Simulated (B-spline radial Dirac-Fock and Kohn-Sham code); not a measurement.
These are calculated numbers from a radial atomic solver; the model is Dirac-Fock ΔSCF + Breit + QED. Free atoms and ions in their tabulated ground configurations, energies from the vacuum level.

Task: Order these levels by binding energy, lowest first.
A. In⁴⁺ 4p3/2
B. Hs³⁺ 6p1/2
C. Rb⁵⁺ 4p
D. Eu⁺ 4d5/2
E. Pu⁵⁺ 6p1/2
F. Ba⁶⁺ 5p

Result: C (81.64 eV), F (84.71 eV), E (89.88 eV), B (112.3 eV), A (139.8 eV), D (150.5 eV).
